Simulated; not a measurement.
Results of a calculation; reference values are marked as such.
Ds I, 110 electrons, occupied as [Hg] 5f14 6p5.75 6d9 7s1.25 (fractional occupations, a model configuration). Level of theory: Dirac Kohn-Sham, BLYP, spin-unpolarised, spherical densities, point nucleus; open shells fill j = l - 1/2 first (a radial shooting solver on a logarithmic mesh with Libxc functionals).

Radial electron density D(r) = 4 pi r^2 rho(r):

```
   r/bohr * D(r) (the largest magnitude, 222, reaches the edge; | marks zero)
 0.001004 |                *
 0.001371 |                      *
 0.001873 |                             *
 0.002559 |                                    *
 0.003496 |                                           *
 0.004776 |                                               *
 0.006524 |                                               *
 0.008913 |                                            *
  0.01218 |                                        *
  0.01664 |                                         *
  0.02273 |                                                *
  0.03105 |                                                      *
  0.04242 |                                                 *
  0.05795 |                                             *
  0.07917 |                                                    *
   0.1082 |                                                   *
   0.1478 |                                      *
   0.2019 |                                          *
   0.2758 |                                  *
   0.3798 |                 *
   0.5188 |                 *
   0.7088 |            *
   0.9683 |      *
    1.323 |   *
    1.807 | *
    2.469 |*
    3.373 *
    4.608 *
    6.295 *
      8.6 *
```

D(r) has 5 maxima, at r = 0.00579, 0.0315, 0.0914, 0.217, 0.498 bohr, and minima at 0.0137, 0.0557, 0.158, 0.432 bohr, inside which lie 2.22, 10.57, 30.24, 63.75 electrons.

Timing: the run behind this took 0.31 s of wall time on one thread (processor not recorded).
